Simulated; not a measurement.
The gradient vanishes at this geometry of [H3O2]+.

```xyz
5

O     -0.7070    -0.6929     0.0000
O      0.4460     0.1015     0.0000
H     -1.4251    -0.0581     0.0000
H      1.2562    -0.4100     0.0000
H      0.4299     1.0595     0.0000
```
Charge +1, spin multiplicity 1.

Problem. Is this stationary point a minimum or a saddle point for Hartree-Fock/def2-TZVP, restricted? Give the evidence from the Hessian.

Solution. Saddle of order 2, 833i, 482i cm⁻¹. Vibrational wavenumbers (cm⁻¹): 833i, 482i, 1024, 1142, 1642, 1772, 3849, 3959, 3998. The lowest imaginary mode moves mainly H5, H4. Stepping along it and relaxing lowers the energy by 11.7 kcal/mol: the bonds are kept (that point against this one: sorted bond angles differing by up to 15°; H–O–O–H torsions 119° against 0/180°), and the point group is then Cs (minimum).
